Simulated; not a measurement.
Calculated with an electronic-structure code (gas phase, PBE0-D4/def2-TZVP geometries, no zero-point term in ΔE). CBS: MP2 limit from def2 TZ/QZ plus the TZ coupled-cluster correction, frozen cores. For Se outer-core shells are correlated without core-valence functions, which leaves a few kJ/mol of doubt a bond. Scalar relativity is left out up to krypton. One conformer a species, not always the lowest.

Consider the cleavage of the Si–Zn bond: `[CH3][Zn][SiH2]N` + `C[SeH]` → `C[Se][SiH2]N` + `[CH3][ZnH]`.

```
           species  CCSD/def2-SVP energy (Eh)
`[CH3][Zn][SiH2]N`                -2163.48084
          `C[SeH]`                -2440.11956
    `C[Se][SiH2]N`                -2785.45591
      `[CH3][ZnH]`                -1818.16235
```

Question: Work out ΔE.

Answer: ΔE = (-2785.45591) + (-1818.16235) − (-2163.48084) − (-2440.11956) = -0.01786 Eh = -11.2 kcal/mol. CCSD(T)/CBS gives -14.7 kcal/mol.

Largest T1 diagnostic among the species: 0.014.

From BLYP to BHLYP (50 % exact exchange), in def2-TZVPP and without D4, ΔE moves by −2.1 kcal/mol. At CCSD(T), def2-SVP lies +3.3 kcal/mol from the extrapolated value and def2-TZVPP +0.1 kcal/mol.

Wall times of runs on species here (6 to 11 atoms): PBE0-D4/def2-TZVPP single point (4 runs), 1 to 3.4 s each; PBE0-D4/def2-TZVP vibrational analysis (4 runs), 20 s to 2.3 min each. They ran on 2 to 4 threads of Arm Neoverse V2 (where recorded). Some hosts were shared, and the program was a development build.
